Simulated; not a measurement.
Consider the ligand exchange at a Ge–C bond: `O=C[CH2][GeH3]` + `NC(=O)S` → `O=C(S)[NH][GeH3]` + acetaldehyde.

Gas-phase electronic energies from the program, PBE0-D4/def2-TZVP geometries. CCSD(T)/CBS adds triple-zeta CCSD(T) − MP2 to the extrapolated MP2 energy (def2 sets, frozen cores). This one scheme is used for every species. DFT in def2-TZVPP. B3LYP here is the variant with VWN-RPA as its local correlation; programs differ in this. For Ge outer-core shells are correlated without core-valence functions, which leaves a few kJ/mol of doubt a bond. Scalar relativity is left out up to krypton. Each species was taken in one conformer, which may not be the lowest.

`O=C[CH2][GeH3]`:

Z-matrix (Å, degrees):
```
C
C 1 1.484
Ge 1 1.981 2 109.8
H 1 1.091 2 110.7 3 -119.1
H 1 1.093 2 110.9 3 117.5
O 2 1.203 1 124.8 3 97.5
H 2 1.113 1 115.0 3 -80.7
H 3 1.533 1 109.1 2 -64.5
H 3 1.537 1 109.4 2 55.8
H 3 1.536 1 108.2 2 175.2
```

`NC(=O)S`:

Cartesian coordinates in Å:
```
N 0.767 -0.002 0.488
C 0.011 0.388 -0.569
O 0.404 1.088 -1.463
S -1.694 -0.171 -0.587
H 0.489 -0.760 1.082
H 1.748 0.219 0.432
H -1.725 -0.762 0.618
```

`O=C(S)[NH][GeH3]`:

```xyz
10

O    -0.645    0.777   -1.353
C     0.157    0.953   -0.466
S     1.120    2.460   -0.304
N     0.413    0.039    0.494
Ge   -0.522   -1.576    0.441
H     0.567    3.018   -1.390
H     1.096    0.257    1.201
H    -2.018   -1.292    0.586
H     0.026   -2.336    1.658
H    -0.194   -2.301   -0.866
```

`CC=O`:

Cartesian coordinates in Å:
```
C -0.078 0.095 -0.634
C 0.117 -0.152 0.827
O 0.665 -1.113 1.291
H -1.147 0.199 -0.846
H 0.347 -0.715 -1.226
H 0.388 1.048 -0.907
H -0.292 0.638 1.496
```

```csv
level,ΔE (kJ/mol),difference from CCSD(T)/CBS
PBE-D4,-28.5,7.3
r2SCAN-D4,-33.1,2.7
ωB97X-V,-37.6,-1.8
B2PLYP,-37.4,-1.6
r2SCAN,-32.7,3.1
PBE0,-30.0,5.8
B3LYP,-34.1,1.7
MP2/def2-TZVPP,-38.7,-2.9
SCS-MP2/def2-TZVPP,-41.5,-5.7
SCS-MP2/def2-QZVPP,-40.0,-4.2
CCSD(T)/CBS,-35.8,0
```

Largest T1 diagnostic among the species: 0.015.

In def2-TZVPP, CCSD(T) changes the Hartree–Fock value by +6.7 kJ/mol (the triples alone add +0.2 kJ/mol) and MP2 changes it by +6.9 kJ/mol.

CCSD(T)/CBS has its own doubt, a few kJ/mol and more with outer-core shells, so smaller differences from it don't rank the levels.

Wall-clock times of runs on species here (7 to 10 atoms): PBE-D4/def2-TZVPP single point (4 runs), 0.8 to 3 s each; PBE0-D4/def2-TZVPP single point (4 runs), 0.75 to 4.1 s each; wB97X-V/def2-TZVPP single point (4 runs), 2 to 10 s each; MP2/def2-QZVPP single point (3 runs), 11 to 29 s each; PBE0-D4/def2-TZVP vibrational analysis (3 runs), 21 s to 3.6 min each; CCSD(T)/def2-TZVPP single point (4 runs), 8.5 s to 4.7 min each. They ran on 2 to 4 threads of Arm Neoverse V1 or Arm Neoverse V2 (where recorded). Some hosts were shared with other jobs. The program was a development build.
